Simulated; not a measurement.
The numbers below are computed, except where a source is named.
All-electron atom: Ca3+ in [Ne] 3s2 3p5.

Code: a radial shooting solver on a logarithmic mesh with Libxc functionals. Model: scalar-relativistic Kohn-Sham, TASK exchange with Perdew-Wang LDA correlation, spin-polarised, spherical densities, finite nucleus; open shells are filled with parallel spins first; meta-GGA in the generalised Kohn-Sham scheme; Fermi nuclear charge, rms radius 3.4776 fm.

Energy parts (eV):
part                      energy
total                 -18441.973
kinetic                18558.895
electron-nucleus      -43217.314
Hartree                 7168.378
exchange-correlation    -951.932

Orbitals (lengths in bohr, moments of r in powers of bohr; r(max) is where P^2 peaks):
orbital  occ.  eigenvalue (eV)  <1/r>   r(max)
1s up       1        -4006.155  19.71  0.05030
1s down     1        -4005.689  19.71  0.05030
2s up       1        -458.3717  4.065   0.2998
2s down     1        -458.0403  4.065   0.2999
2p up       3        -377.2189  3.959   0.2463
2p down     3        -376.6558  3.958   0.2465
3s up       1         -82.5121  1.238   0.9844
3s down     1         -80.7122  1.229   0.9877
3p up       3         -61.7187  1.131    1.028
3p down     2         -59.8705  1.122    1.032

The highest occupied level is 3p down at -59.870 eV. The electron density at the nucleus is 6184 e/bohr^3 (large components only). Spin moment in Bohr magnetons: 1. For comparison, the ionisation energy in NIST's Atomic Spectra Database is 67.273 eV (semi-empirical). In exact Kohn-Sham theory the highest level is minus the ionisation energy, but local and semilocal functionals leave it too shallow, through self-interaction and a potential that decays too fast; potentials with the right tail come closer.

Empty levels of this run are not shown, since the potential may be unsettled where no density lies.

Cost: the run behind this took 0.22 s of wall time on one thread (processor not recorded).
